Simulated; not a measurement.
H$_{4}$OSSi$_{2}$, SMILES `[SiH3]O[Si]S`. Charge 0, multiplicity 1.

Z-matrix (Å, degrees):
```
Si
O 1 1.648
H 1 1.483 2 108.6
H 1 1.486 2 110.3 3 120.3
H 1 1.483 2 108.6 3 -119.5
Si 2 1.649 1 141.5 3 -119.9
S 6 2.159 2 100.2 1 179.8
H 7 1.345 6 95.5 2 0.0
```

(1) List the harmonic frequencies (cm⁻¹, unscaled) at PBE0-D4/def2-TZVP. (An estimate is asked.)

(2) Is this a minimum?

(3) Give the ideal-gas thermochemistry at 298.15 K and 1 bar (rigid rotor, harmonic oscillator; point group Cs, symmetry number 1).

Answers

(1) Computed: 55, 77, 91, 220, 352, 492, 576, 662, 725, 736, 952, 955, 968, 1066, 2227, 2244, 2246, 2700.

(2) Yes, all 18 modes are real.

(3) Zero-point energy 103.7 kJ/mol; H(298) − E = 124.5 kJ/mol; entropy 355.0 J/(mol·K), of which translation 167.3, rotation 113.2, vibration 74.5; G(298) − E = 18.7 kJ/mol. Modes under 100 cm⁻¹ are hindered rotations or soft bends, so the harmonic entropy is rough.

Wall times of runs on this molecule (8 atoms): PBE0-D4/def2-TZVP relaxation, 1.9 min; PBE0-D4/def2-TZVP vibrational analysis, 2.2 min. They ran on 2 threads of AMD EPYC 7R13. The hosts were shared with other jobs. The program was a development build.
